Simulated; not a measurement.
CH₆InNSi. The species carries charge 0 and has multiplicity 1. Correlated methods include outer-core shells of In, which these sets cover unevenly. In: def2 effective core potential. The bonds changed during the relaxation, so this is another structure than the one it started from.

| atom | x (Å) | y (Å) | z (Å) |
| --- | --- | --- | --- |
| Si1 | -0.380 | -0.066 | -1.222 |
| C2 | 0.447 | 0.676 | 0.290 |
| N3 | 0.162 | -0.191 | 1.418 |
| In4 | -0.192 | -2.260 | 1.568 |
| H5 | 0.118 | 0.474 | -2.517 |
| H6 | -1.856 | 0.095 | -1.154 |
| H7 | -0.102 | -1.541 | -1.200 |
| H8 | 0.037 | 1.688 | 0.425 |
| H9 | 0.243 | 0.312 | 2.294 |
| H10 | 1.523 | 0.815 | 0.096 |

Question: Give the diagnostics of a CCSD(T)/def2-TZVPP run (frozen core). (Estimate.)

Answer: Computed: T1 = 0.0169, largest single amplitude 0.043, largest double 0.050, (T) share of the correlation energy 3.7 %, 10 CCSD cycles. The RHF solution is stable towards an unrestricted one. T1 lies under the customary mark of 0.02 for closed shells.
